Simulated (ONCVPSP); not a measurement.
**Cutoff test, actinium (Ac), ONCV**

ONCVPSP 4.0.1 input, shortened (lines: element, Z, core and valence counts, functional; n l f; lmax; l rc ep ncon nbas qcut; lloc lpopt rc5 dvloc0; l nproj debl; icmod fcfact rcfact), PBE, scalar-relativistic:

```
  Ac 89.00   12    5        4      upf
    1    0    2.00
    2    0    2.00
    2    1    6.00
    3    0    2.00
    3    1    6.00
    3    2   10.00
    4    0    2.00
    4    1    6.00
    4    2   10.00
    4    3   14.00
    5    0    2.00
    5    1    6.00
    5    2   10.00
    6    0    2.00
    6    1    6.00
    6    2    1.00
    7    0    2.00
    3
    0    2.85    0.00    4    8    4.90
    1    3.05    0.00    3    7    5.50
    2    1.65    0.00    4    8   10.80
    3    3.00    0.27    4    9    4.00
    4    5    1.15    0.00
    0    2    4.00
    1    1    1.00
    2    2    0.30
    3    2    2.50
    3    4.25    1.30
```

In the f channel the program set the typed energies aside and used 0.001, 2.501 Ha.

Q: For each optimised wave give the share of its norm inside rc, the residual kinetic energy above qcut (Ha) and the cutoffs (Ha) for errors of 10, 1, 0.1 and 0.01 mHa per electron.

A:

```tsv
wave	norm inside rc	residual KE	10 mHa	1 mHa	0.1 mHa	0.01 mHa
6s	0.981	8.6e-08	4.7	7.0	8.6	9.9
7s	0.129	3.6e-07	3.3	6.8	8.7	10.3
6p	0.934	9.2e-09	3.0	7.6	9.9	11.5
5d	0.964	2.4e-08	31.0	37.9	43.7	48.5
6d	0.050	4.0e-09	23.5	31.9	39.0	45.0
f projector 1	0.801	9.1e-03	7.9	33.5	70.1	not reached
f projector 2	0.229	3.0e-01	42.0	49.3	64.2	96.8
```

The occupied waves need 38 Ha and 44 Ha for 1 and 0.1 mHa. Note: ghosts flagged at negative energy: s at -229.2 eV, p at -121.3 eV, f at -157.7 eV; no localised positive-energy state flagged. A true bound ghost makes a file unfit for plane-wave use. 1 of 4 tests not solved or not reliable.

Time and hardware: the ONCVPSP run behind this took 4.3 s on one thread (processor not recorded).
